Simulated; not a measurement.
Consider the redistribution: `[F][AlH][SH]` + `[CH3][AlH][S]CF` → `FC[S][AlH][F]` + `[CH3][AlH][SH]`.

Computed with an electronic-structure code on PBE0-D4/def2-TZVP structures; ΔE is electronic, products minus reactants. CCSD(T)/CBS is the MP2 limit (def2-TZVPP, def2-QZVPP) plus CCSD(T) − MP2 in def2-TZVPP, frozen cores. This one scheme is used for every species. DFT in def2-TZVPP. B3LYP here is the variant with VWN-RPA as its local correlation; programs differ in this. Each species was taken in one conformer, which may not be the lowest. Close contacts that the SMILES don't draw, and that count in the energies: Al···F 1.96 Å in `FC[S][AlH][F]`.

**Question.** Is it downhill or uphill in electronic energy at CCSD(T)/CBS, and by how much? (An estimate is asked.)

**Answer.** The calculation gave: Downhill: ΔE = -4.8 kcal/mol.

**Question.** What do these levels give: PBE-D4, PBE0-D4, B3LYP-D4, ωB97X-V, ωB97M-V, PBE, r2SCAN, PBE0, HF/def2-TZVPP, MP2/def2-TZVPP, CCSD(T)/def2-TZVPP, SCS-MP2/def2-QZVPP? (Best estimate.)

**Answer.** Computed: PBE-D4 -2.6, PBE0-D4 -3.1, B3LYP-D4 -3.1, ωB97X-V -4.6, ωB97M-V -5.0, PBE -2.4, r2SCAN -4.5, PBE0 -2.9, HF/def2-TZVPP -3.1, MP2/def2-TZVPP -4.8, CCSD(T)/def2-TZVPP -4.8, SCS-MP2/def2-QZVPP -4.7 kcal/mol.

Largest T1 diagnostic among the species: 0.013.

In def2-TZVPP, CCSD(T) changes the Hartree–Fock value by −1.7 kcal/mol (the triples alone add −0.3 kcal/mol) and MP2 changes it by −1.7 kcal/mol.

Wall-clock times of runs on species here (5 to 11 atoms): PBE-D4/def2-TZVPP single point (4 runs), 0.95 to 3.7 s each on 2 to 4 threads; B97M-V/def2-TZVPP single point (3 runs), 2.6 to 13 s each on 2 threads; PBE0-D4/def2-TZVP relaxation (4 runs), 21 to 45 s each on 2 to 4 threads; PBE0-D4/def2-TZVP vibrational analysis (3 runs), 23 s to 3 min each on 2 threads. The processor was Arm Neoverse V1 (where recorded). Some hosts were shared, and the program was a development build.
